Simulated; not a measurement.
Reactions of `CO[SiH](C)[SiH3]`.

Program: an electronic-structure code. Geometries: PBE0-D4/def2-TZVP. ΔE: electronic, gas phase. CCSD(T)/CBS adds triple-zeta CCSD(T) − MP2 to the extrapolated MP2 energy (def2 sets, frozen cores). This one scheme is used for every species. Functionals use def2-TZVPP. Elements past krypton have def2 core potentials. For Br, Ga, Ge, Sn outer-core shells are correlated without core-valence functions, which leaves a few kJ/mol of doubt a bond. Scalar relativity is left out up to krypton. One conformer a species, not always the lowest.

```tsv
reaction	B2PLYP (eV)	CCSD(T)/CBS(def2) (eV)
`CO[SiH](C)[SiH3]` + SiH₄ → `C[SiH]([SiH3])[SiH3]` + CH₃OH	0.93	0.86
`CO[SiH](C)[SiH3]` + `N[SiH](Cl)Cl` → `[SiH3]N[SiH](Cl)Cl` + `CO[SiH2]C`	-0.63	-0.61
`CO[SiH](C)[SiH3]` + `CSC(O)=S` → `COC(=S)SC` + `C[SiH](O)[SiH3]`	-0.09	-0.11
`CO[SiH](C)[SiH3]` + H–F → `CO[SiH](C)F` + SiH₄	-1.87	-1.74
`CO[SiH](C)[SiH3]` + `[OH][SnH2][Br]` → `C[O][SnH2][Br]` + `C[SiH](O)[SiH3]`	0.03	0.01
`CO[SiH](C)[SiH3]` + `O[CH2][AlH][Cl]` → `[SiH3]O[CH2][AlH][Cl]` + `CO[SiH2]C`	-1.06	-1.05
`CO[SiH](C)[SiH3]` + H₂O → `C[SiH](O)[SiH3]` + CH₃OH	0.01	0.06
`CO[SiH](C)[SiH3]` + `[GaH2][GeH3]` → `CO[SiH](C)[GeH3]` + `[SiH3][GaH2]`	0.03	0.01
`CO[SiH](C)[SiH3]` + `CNN` → `CNNC` + `CO[SiH2][SiH3]`	0.73	0.76
`CO[SiH](C)[SiH3]` + `O[SiH2][SiH](Cl)Cl` → `O[SiH2][SiH]([SiH3])Cl` + `CO[SiH](C)Cl`	-0.30	-0.32
```

Largest T1 diagnostic: 0.016, for `CSC(O)=S`.

Wall times of runs on species here (2 to 15 atoms): PBE0-D4/def2-TZVPP single point (26 runs), 0.15 to 6.5 s each on 2 to 8 threads, plus one NVIDIA H100 GPU for 2 of the runs; PBE0-D4/def2-TZVP vibrational analysis (21 runs), 0.8 s to 3.7 min each on 2 to 8 threads. They ran on various AMD EPYC, Arm Neoverse and Intel Xeon processors (where recorded). Some hosts and some GPUs were shared with other jobs. The program was a development build.
